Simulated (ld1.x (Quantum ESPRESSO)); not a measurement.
Results of a calculation; reference values are marked as such.
# Hardness and transferability of assorted potentials

Generated with ld1.x 7.5 (TM, RRKJ, ultrasoft, PAW), atompaw 4.2 or ONCVPSP 4.0.1. The cutoff is in Ry: for ld1.x and atompaw files where the sum of valence levels is converged to 10 mRy in a Bessel basis, for ONCV files where the hardest occupied wave has 1 mHa per electron of residual kinetic energy. The error is the largest all-electron minus pseudo excitation energy over each file’s own test configurations (ionisations up to +4, promotions, holes and added fractions of an electron), all of which were solved. The labels leave out finer settings (local radius, basis sizes, second energies), which also bear on the numbers. Spin-polarised tests are not counted. The rows are a selection from randomly drawn settings: files with unsolved tests, undetermined cutoffs or missed reference levels are left out.

A true bound ghost makes a file unfit for plane-wave use even where its test errors are small: the radial tests pick states by their node count and pass the ghost by.

```csv
element,potential,cutoff (Ry),largest error (meV),bound ghosts
Ga,"TM, LDA (PZ), scalar-relativistic, rc 1.30/2.55 (sp), local s, core correction yes, reference 4s2 4p1",45,-176,p
Sb,"TM, revPBE, scalar-relativistic, rc 1.45/2.30/0.90 (spd), local smoothed, core correction yes, reference 4d10 5s2 5p3",140,-262,s
Hf,"TM, PBE, scalar-relativistic, rc 2.25/2.00/2.80 (spd), local smoothed, core correction yes, reference 5p6 5d2 6s0 6p0",25,-430,s
Os,"TM semilocal, LDA (PZ), scalar-relativistic, rc 2.40/1.15/2.40 (spd), local d, core correction no, reference 5p6 5d6 6s2 6p0",120,-138,none
Au,"TM, LDA (PZ), scalar-relativistic, rc 1.95/1.60/1.90 (spd), local smoothed, core correction yes, reference 5p6 5d10 6s1 6p0",55,-169,none
Pb,"ultrasoft, PBEsol, fully relativistic, rc 1.95/2.65 (sp), local smoothed, core correction no, reference 6s2 6p1.75",10,-15,d
```

Fill in the row for Np: TM, PBE, scalar-relativistic, rc 2.00/2.75/2.40/1.10 (spdf), local s, core correction no, reference 5f4 6s2 6p6 6d1 7s0 7p0.

cutoff 160 Ry, largest error +1439 meV, bound ghosts: none.

Cost: 7 timed runs behind this took 1.5 to 2.8 s of wall time each (median 2.3 s), on one thread (processor not recorded).
